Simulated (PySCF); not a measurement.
FOS, charge -1, singlet, at a GFN2-xTB geometry (a state made from the parent by changing its charge) (in this run its highest filled SCF level lies above zero, so its values depend strongly on the basis, on diffuse functions most of all); PW6B95/cc-pVDZ (PySCF).

Here is a job for PySCF.
```python
from pyscf import gto, scf, dft

mol = gto.M(
    atom='''
O    -1.27463780   -0.53638971    0.03060707
S    -0.16339039    0.49202340    0.00116830
F     1.42348318   -0.39791743   -0.02928327
''',
    basis='cc-pvdz',
    charge=-1,
    verbose=4,
)

mf = dft.RKS(mol)
mf.xc = 'pw6b95'
mf.kernel()
mf.analyze()
```

The log (banner, timings and long lists left out):

```
PySCF version 2.14.0

[INPUT] verbose = 4
[INPUT] num. atoms = 3
[INPUT] num. electrons = 34
[INPUT] charge = -1
[INPUT] spin (= nelec alpha-beta = 2S) = 0
[INPUT] symmetry False subgroup None
[INPUT] Mole.unit = angstrom
[INPUT] Symbol           X                Y                Z      unit          X                Y                Z       unit  Magmom
[INPUT]  1 O     -1.274637800000  -0.536389710000   0.030607070000 AA   -2.408716350018  -1.013629647935   0.057838979775 Bohr   0.0
[INPUT]  2 S     -0.163390390000   0.492023400000   0.001168300000 AA   -0.308763088486   0.929789472877   0.002207767031 Bohr   0.0
[INPUT]  3 F      1.423483180000  -0.397917430000  -0.029283270000 AA    2.689993353125  -0.751954962891  -0.055337360332 Bohr   0.0

nuclear repulsion = 100.703875367207
number of shells = 15
number of NR pGTOs = 93
number of NR cGTOs = 46
basis = cc-pvdz
ecp = {}

******** <class 'pyscf.dft.rks.RKS'> ********
method = RKS
initial guess = minao
damping factor = 0
level_shift factor = 0
DIIS = <class 'pyscf.scf.diis.CDIIS'>
diis_start_cycle = 1
diis_space = 8
diis_damp = 0
SCF conv_tol = 1e-09
SCF conv_tol_grad = None
SCF max_cycles = 50
direct_scf = True
direct_scf_tol = 1e-13
XC library pyscf.dft.libxc version 7.1.2
    S. Lehtola, C. Steigemann, M. J. T. Oliveira, and M. A. L. Marques,  SoftwareX 7, 1–5 (2018)
XC functionals = pw6b95
    Y. Zhao and D. G. Truhlar,  J. Phys. Chem. A 109, 5656 (2005)
radial grids:
    Treutler-Ahlrichs [JCP 102, 346 (1995); DOI:10.1063/1.469408] (M4) radial grids

becke partition: Becke, JCP 88, 2547 (1988); DOI:10.1063/1.454033
pruning grids: <function nwchem_prune>
grids dens level: 3
symmetrized grids: False
atomic radii adjust function: <function treutler_atomic_radii_adjust>
small_rho_cutoff = 0
Set gradient conv threshold to 3.16228e-05
Initial guess from minao.
tot grids = 47224
init E= -573.872438196361
  HOMO = -0.22046426814856  LUMO = -0.126868636210271  gap/eV = 2.54687
cycle= 1 E= -573.54658401908  delta_E= 0.326  |g|= 1.01  |ddm|= 1.93
  HOMO = 0.203587321155493  LUMO = 0.297188513390971  gap/eV = 2.54702
cycle= 2 E= -573.086887226446  delta_E= 0.46  |g|= 1.78  |ddm|= 1.69
  HOMO = 0.0798505509563845  LUMO = 0.251112406782035  gap/eV = 4.66027
cycle= 3 E= -573.709141343698  delta_E= -0.622  |g|= 0.346  |ddm|= 1.31
  HOMO = 0.076865704268128  LUMO = 0.23294798602684  gap/eV = 4.24722
cycle= 4 E= -573.73083046773  delta_E= -0.0217  |g|= 0.105  |ddm|= 0.304
  HOMO = 0.0643691198692435  LUMO = 0.226779797334739  gap/eV = 4.41942
cycle= 5 E= -573.732785693676  delta_E= -0.00196  |g|= 0.0225  |ddm|= 0.0926
  HOMO = 0.0685158929973717  LUMO = 0.231388348746959  gap/eV = 4.43199
cycle= 6 E= -573.732912440144  delta_E= -0.000127  |g|= 0.00292  |ddm|= 0.0258
  HOMO = 0.0681635563515717  LUMO = 0.231194498211104  gap/eV = 4.43630
cycle= 7 E= -573.73291450103  delta_E= -2.06e-06  |g|= 0.000363  |ddm|= 0.00255
  HOMO = 0.0681555149798356  LUMO = 0.231206298460062  gap/eV = 4.43684
cycle= 8 E= -573.732914549736  delta_E= -4.87e-08  |g|= 0.00016  |ddm|= 0.00061
  HOMO = 0.0681580930246017  LUMO = 0.231199506757928  gap/eV = 4.43658
cycle= 9 E= -573.73291455587  delta_E= -6.13e-09  |g|= 2.47e-05  |ddm|= 0.000152
  HOMO = 0.0681597447664797  LUMO = 0.231199837835669  gap/eV = 4.43655
cycle= 10 E= -573.732914556039  delta_E= -1.68e-10  |g|= 5.79e-06  |ddm|= 2.85e-05
  HOMO = 0.0681604101615219  LUMO = 0.231200037190221  gap/eV = 4.43653
Extra cycle  E= -573.732914556033  delta_E= 5.46e-12  |g|= 8.22e-06  |ddm|= 1.06e-05
converged SCF energy = -573.732914556033
**** SCF Summaries ****
Total Energy =                        -573.732914556033165
Nuclear Repulsion Energy =             100.703875367206535
One-electron Energy =                -1003.377089759477030
Two-electron Energy =                  328.940299836237273
Two-electron Coulomb Energy =          374.553269847701870
DFT Exchange-Correlation Energy =      -45.612970011464590
HOMO-LUMO gap [eV] =                     4.436534227634757
**** MO energy ****
MO #1   energy= -89.0676320878119  occ= 2
MO #2   energy= -24.5786136140278  occ= 2
MO #3   energy= -19.0198072018169  occ= 2
MO #4   energy= -7.84505538057593  occ= 2
MO #5   energy= -5.78500072156339  occ= 2
MO #6   energy= -5.77952881407593  occ= 2
MO #7   energy= -5.76961762845866  occ= 2
MO #8   energy= -0.902254781844739 occ= 2
MO #9   energy= -0.767363853157685 occ= 2
MO #10  energy= -0.394543597876775 occ= 2
MO #11  energy= -0.208670819270574 occ= 2
MO #12  energy= -0.171959463761818 occ= 2
MO #13  energy= -0.165134200892178 occ= 2
MO #14  energy= -0.111624097394797 occ= 2
MO #15  energy= -0.106982509994237 occ= 2
MO #16  energy= -0.0585943335023495 occ= 2
MO #17  energy= 0.0681604101615219 occ= 2
MO #18  energy= 0.231200037190221  occ= 0
MO #19  energy= 0.334209742734402  occ= 0
MO #20  energy= 0.707635106827859  occ= 0
MO #21  energy= 0.731989209296205  occ= 0
MO #22  energy= 0.734579894276847  occ= 0
MO #23  energy= 0.764182851452182  occ= 0
MO #24  energy= 0.841518023680407  occ= 0
MO #25  energy= 0.8853543391411    occ= 0
 ** Mulliken pop on meta-lowdin orthogonal AOs  **
 ** Mulliken pop  **
 ** Mulliken atomic charges  **
charge of    0O =     -0.80894
charge of    1S =      0.35759
charge of    2F =     -0.54865

WARN: System has nonzero charge -1; the dipole moment is origin-dependent.
Location of origin: [0. 0. 0.]

Dipole moment(X, Y, Z, Debye):  0.52228,  1.50783, -0.01887
```
